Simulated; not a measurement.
The numbers below are computed, except where a source is named.
All-electron atom: Mg2+ in 1s1.75 2s2 2p6 3d0.25 (fractional occupations, a model configuration).

Code: a radial shooting solver on a logarithmic mesh with Libxc functionals. Model: non-relativistic Kohn-Sham, SCAN, spin-polarised, spherical densities, point nucleus; open shells are filled with parallel spins first; meta-GGA in the generalised Kohn-Sham scheme.

Energy parts (eV):
total: -5099.107
kinetic: 5090.456
electron-nucleus: -12049.505
Hartree: 2273.033
exchange-correlation: -413.092

Orbitals (lengths in bohr, moments of r in powers of bohr; r(max) is where P^2 peaks):
[
 {"orbital": "1s up", "occ.": "1", "eigenvalue (eV)": "-1322.161", "<r>": "0.1299", "r(max)": "0.08497", "<r^4>": "0.001339", "<1/r>": "11.66"},
 {"orbital": "1s down", "occ.": "0.75", "eigenvalue (eV)": "-1310.826", "<r>": "0.1303", "r(max)": "0.08516", "<r^4>": "0.001359", "<1/r>": "11.63"},
 {"orbital": "2s up", "occ.": "1", "eigenvalue (eV)": "-109.6603", "<r>": "0.6801", "r(max)": "0.5380", "<r^4>": "0.5767", "<1/r>": "2.149"},
 {"orbital": "2s down", "occ.": "1", "eigenvalue (eV)": "-109.2757", "<r>": "0.6819", "r(max)": "0.5395", "<r^4>": "0.5828", "<1/r>": "2.145"},
 {"orbital": "2p up", "occ.": "3", "eigenvalue (eV)": "-75.2953", "<r>": "0.6569", "r(max)": "0.4657", "<r^4>": "0.6859", "<1/r>": "2.031"},
 {"orbital": "2p down", "occ.": "3", "eigenvalue (eV)": "-74.8366", "<r>": "0.6598", "r(max)": "0.4681", "<r^4>": "0.6931", "<1/r>": "2.021"},
 {"orbital": "3d up", "occ.": "0.25", "eigenvalue (eV)": "-8.6364", "<r>": "4.149", "r(max)": "3.621", "<r^4>": "626.9", "<1/r>": "0.2847"}
]

The highest occupied level is 3d up at -8.636 eV. Spin moment in Bohr magnetons: 0.5.

Run time: the run behind this took 0.07 s on one thread (processor not recorded).
